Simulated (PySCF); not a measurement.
Exercise with solution: oscillator strength and radiative lifetime

C2H6O3Si, SMILES O[Si]1(O)COC1.

Geometry optimised at r2SCAN-D4/def2-SVP. The structure was generated by enumeration, and PubChem lists no compound with its InChIKey, so it may never have been made. Other conformers were not sampled.

TDA-PBE/def2-SVPD (PySCF 2.14.0) puts the first singlet state with f over 0.02 at 5.06 eV (vertical), with the transition dipole (-0.219, -0.365, 0.000) in atomic units.

### Question
Find the oscillator strength, the wavelength and the radiative lifetime that this transition would have in vacuum if emission retraced absorption.

### Answer

|μ|² = 0.1812 au, so |μ| = 1.08 D. ΔE = 5.06/27.211 = 0.1860 hartree. f = (2/3) ΔE |μ|² = 0.022 (the program prints 0.023).
λ = 1239.84/5.06 = 245 nm; ν = 40812 cm⁻¹.
Einstein's coefficient A = 0.6670 ν² f s⁻¹ (ν in cm⁻¹) = 2.5e7 s⁻¹, so τ = 1/A = 40 ns. This state is S1. The figure is the radiative limit of this one transition; relaxation, internal conversion, crossing to triplets and a medium change what is measured.
